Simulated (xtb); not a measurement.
C7H7, charge +1, singlet, at a GFN2-xTB geometry (a state made from the parent by changing its charge); GFN1-xTB (xtb).

Here is a job for xtb.
```
$ xtb mol.xyz --gfn 1 --chrg 1 --opt --json

# file mol.xyz
14

C      1.51137813    -0.14909536    -0.27578870
C      1.08751345    -0.12275180     0.99391285
C     -0.39684115     0.27035426     0.96309709
C     -1.20874322    -0.81598068     0.24234609
C     -0.78544150    -0.84249419    -1.02753972
C      0.23551374     0.19745139    -0.90168838
C     -0.33422105     1.35061802    -0.22463752
H      2.43262325    -0.45827011    -0.72585089
H      1.62071060    -0.41132264     1.88118016
H     -0.81607745     0.65286790     1.89116455
H     -1.90479232    -1.47565506     0.72728006
H     -1.00017235    -1.49461464    -1.84940781
H     -1.31926336     1.67993488    -0.54152157
H      0.33202123     2.17844977    -0.00105472
```

The log (banner, timings and long lists left out):

```
   ID    Z sym.   atoms
    1    6 C      1-7
    2    1 H      8-14

           -------------------------------------------------
          |                Calculation Setup                |
           -------------------------------------------------

           -------------------------------------------------
          |                 G F N 1 - x T B                 |
           -------------------------------------------------

          ...................................................
          :                      SETUP                      :
          :.................................................:
          :  # basis functions                  42          :
          :  # atomic orbitals                  42          :
          :  # shells                           28          :
          :  # electrons                        34          :
          :  # halogen bonds                     0          :
          :  max. iterations                   250          :
          :  Hamiltonian                  GFN1-xTB          :
          :  restarted?                      false          :
          :  GBSA solvation                  false          :
          :  PC potential                    false          :
          :  electronic temp.          300.0000000     K    :
          :  accuracy                    1.0000000          :
          :  -> integral cutoff          0.2500000E+02      :
          :  -> integral neglect         0.1000000E-07      :
          :  -> SCF convergence          0.1000000E-05 Eh   :
          :  -> wf. convergence          0.2000000E-04 e    :
          :  Broyden damping             0.4000000          :
          :  net charge                          1          :
          :  unpaired electrons                  0          :
          ...................................................

 iter      E             dE          RMSdq      gap      omega  full diag
   1    -18.2078700 -0.182079E+02  0.900E+00    3.04       0.0  T
   2    -18.2498518 -0.419818E-01  0.534E+00    2.10       1.0  T
   3    -18.2274754  0.223765E-01  0.147E+00    2.92       1.0  T
   4    -18.2552253 -0.277499E-01  0.285E-01    2.39       1.0  T
   5    -18.2558918 -0.666555E-03  0.646E-02    2.37       1.0  T
   6    -18.2559313 -0.395153E-04  0.396E-03    2.37       6.8  T
   7    -18.2559314 -0.757131E-07  0.189E-03    2.37      14.2  T
   8    -18.2559314 -0.865697E-08  0.349E-04    2.37      76.7  T
   9    -18.2559314 -0.188461E-09  0.175E-04    2.37     152.3  T
  10    -18.2559314 -0.202114E-09  0.698E-06    2.37    3831.0  T

   *** convergence criteria satisfied after 10 iterations ***

         :::::::::::::::::::::::::::::::::::::::::::::::::::::
         ::                     SUMMARY                     ::
         :::::::::::::::::::::::::::::::::::::::::::::::::::::
         :: total energy             -17.953466702794 Eh    ::
         :: gradient norm              0.011658904631 Eh/a0 ::
         :: HOMO-LUMO gap              2.365803782133 eV    ::
         ::.................................................::
         :: SCC energy               -18.255931424021 Eh    ::
         :: -> electrostatic           0.114441420100 Eh    ::
         :: repulsion energy           0.308297240177 Eh    ::
         :: dispersion energy         -0.005832518949 Eh    ::
         :: halogen bond corr.         0.000000000000 Eh    ::
         :: add. restraining           0.000000000000 Eh    ::
         :: total charge               1.000000000000 e     ::
         :::::::::::::::::::::::::::::::::::::::::::::::::::::

      -----------------------------------------------------------
     |                   =====================                   |
     |                        A N C O P T                        |
     |                   =====================                   |
     |               Approximate Normal Coordinate               |
     |                Rational Function Optimizer                |
      -----------------------------------------------------------
      -----------------------------------------------------------
     |                   =====================                   |
     |                        A N C O P T                        |
     |                   =====================                   |
     |               Approximate Normal Coordinate               |
     |                Rational Function Optimizer                |
      -----------------------------------------------------------

          ...................................................
          :                      SETUP                      :
          :.................................................:
          :   optimization level            normal          :
          :   max. optcycles                   200          :
          :   ANC micro-cycles                  20          :
          :   degrees of freedom                36          :
          :.................................................:
          :   RF solver                   davidson          :
          :   write xtbopt.log                true          :
          :   linear?                        false          :
          :   energy convergence         0.5000000E-05 Eh   :
          :   grad. convergence          0.1000000E-02 Eh/α :
          :   maxmium RF displ.          1.0000000          :
          :   Hlow (freq-cutoff)         0.1000000E-01      :
          :   Hmax (freq-cutoff)         5.0000000          :
          :   S6 in model hess.         20.0000000          :
          ...................................................

generating ANC from exact Hessian ...
Using Lindh-Hessian (1995)
 Shifting diagonal of input Hessian by    0.0000000000000000
 Lowest  eigenvalues of input Hessian
    0.000000    0.000000    0.000000    0.000000    0.000000    0.000000
    0.012321    0.014349    0.021114    0.021319    0.039732    0.043594
[...]
 * total energy  :   -17.9534667 Eh     change       -0.1705303E-12 Eh
 * total energy  :   -17.9536192 Eh     change       -0.1525389E-03 Eh
 * total energy  :   -17.9536366 Eh     change       -0.1730958E-04 Eh
 * total energy  :   -17.9536426 Eh     change       -0.6085854E-05 Eh
 * total energy  :   -17.9536456 Eh     change       -0.3008730E-05 Eh
   *** GEOMETRY OPTIMIZATION CONVERGED AFTER 5 ITERATIONS ***
[...]
         :::::::::::::::::::::::::::::::::::::::::::::::::::::
         :: total energy             -17.953645645823 Eh    ::
         :: gradient norm              0.000347289790 Eh/a0 ::
         :: HOMO-LUMO gap              2.413317035858 eV    ::
         ::.................................................::
         :: SCC energy               -18.253159563027 Eh    ::
         :: -> electrostatic           0.114404231603 Eh    ::
         :: repulsion energy           0.305343534585 Eh    ::
         :: dispersion energy         -0.005829617381 Eh    ::
         :: halogen bond corr.         0.000000000000 Eh    ::
         :: add. restraining           0.000000000000 Eh    ::
         :: total charge               1.000000000000 e     ::
         :::::::::::::::::::::::::::::::::::::::::::::::::::::

           -------------------------------------------------
          |                Property Printout                |
           -------------------------------------------------

    * Orbital Energies and Occupations

         #    Occupation            Energy/Eh            Energy/eV
      -------------------------------------------------------------
         1        2.0000           -0.9233063             -25.1244
       ...           ...                  ...                  ...
         5        2.0000           -0.8154093             -22.1884
         6        2.0000           -0.8102495             -22.0480
         7        2.0000           -0.7919909             -21.5512
         8        2.0000           -0.7861454             -21.3921
         9        2.0000           -0.7704151             -20.9641
        10        2.0000           -0.7498952             -20.4057
        11        2.0000           -0.7343827             -19.9836
        12        2.0000           -0.7155903             -19.4722
        13        2.0000           -0.7097285             -19.3127
        14        2.0000           -0.6951610             -18.9163
        15        2.0000           -0.6909151             -18.8008
        16        2.0000           -0.6569742             -17.8772
        17        2.0000           -0.6462300             -17.5848 (HOMO)
        18                         -0.5575422             -15.1715 (LUMO)
        19                         -0.4815301             -13.1031
        20                         -0.4519280             -12.2976
        21                         -0.3092553              -8.4153
        22                         -0.2941325              -8.0038
        23                         -0.2836586              -7.7187
        24                         -0.2803665              -7.6292
        25                         -0.2763470              -7.5198
        26                         -0.2723496              -7.4110
        27                         -0.2619784              -7.1288
        28                         -0.2404585              -6.5432
       ...                                ...                  ...
        42                          0.5066807              13.7875
      -------------------------------------------------------------
                  HL-Gap            0.0886878 Eh            2.4133 eV
             Fermi-level           -0.6018861 Eh          -16.3782 eV

  Mulliken/CM5 charges         n(s)   n(p)   n(d)
     1C    -0.01376 -0.06812   1.072  2.942  0.000
     2C     0.00951 -0.04666   1.091  2.899  0.000
     3C     0.02801 -0.02999   1.080  2.892  0.000
     4C     0.00951 -0.04666   1.091  2.899  0.000
     5C    -0.01376 -0.06812   1.072  2.942  0.000
     6C     0.22413  0.21195   1.224  2.552  0.000
     7C    -0.01222 -0.11185   1.071  2.941  0.000
     8H     0.12217  0.17758   0.878  0.000  0.000
     9H     0.11058  0.16573   0.889  0.000  0.000
    10H     0.10489  0.16155   0.895  0.000  0.000
    11H     0.11058  0.16573   0.889  0.000  0.000
    12H     0.12217  0.17758   0.878  0.000  0.000
    13H     0.09909  0.15565   0.901  0.000  0.000
    14H     0.09909  0.15565   0.901  0.000  0.000

Wiberg/Mayer (AO) data.
largest (>0.10) Wiberg bond orders for each atom

 ---------------------------------------------------------------------------
     #   Z sym  total        # sym  WBO       # sym  WBO       # sym  WBO
 ---------------------------------------------------------------------------
     1   6 C    3.966 --     2 C    1.842     6 C    1.066     8 H    0.953
     2   6 C    3.971 --     1 C    1.842     3 C    0.992     9 H    0.954
     3   6 C    3.956 --     2 C    0.992     4 C    0.992    10 H    0.945
                             7 C    0.777     6 C    0.203
     4   6 C    3.971 --     5 C    1.842     3 C    0.992    11 H    0.954
     5   6 C    3.966 --     4 C    1.842     6 C    1.066    12 H    0.953
     6   6 C    3.670 --     7 C    1.127     1 C    1.066     5 C    1.066
                             3 C    0.203
     7   6 C    3.963 --     6 C    1.127    13 H    0.968    14 H    0.968
                             3 C    0.777
     8   1 H    0.982 --     1 C    0.953
     9   1 H    0.987 --     2 C    0.954
    10   1 H    0.993 --     3 C    0.945
    11   1 H    0.987 --     4 C    0.954
    12   1 H    0.982 --     5 C    0.953
    13   1 H    0.996 --     7 C    0.968
    14   1 H    0.996 --     7 C    0.968
 ---------------------------------------------------------------------------

Topologies differ in total number of bonds
Writing topology from bond orders to xtbtopo.mol

 dipole moment from electron density (au)
     X       Y       Z
   0.0111   0.1232  -0.1475  total (Debye):    0.489

optimized geometry written to: xtbopt.xyz

           -------------------------------------------------
          | TOTAL ENERGY              -17.953645645823 Eh   |
          | GRADIENT NORM               0.000347289790 Eh/α |
          | HOMO-LUMO GAP               2.413317035858 eV   |
           -------------------------------------------------

normal termination of xtb
```
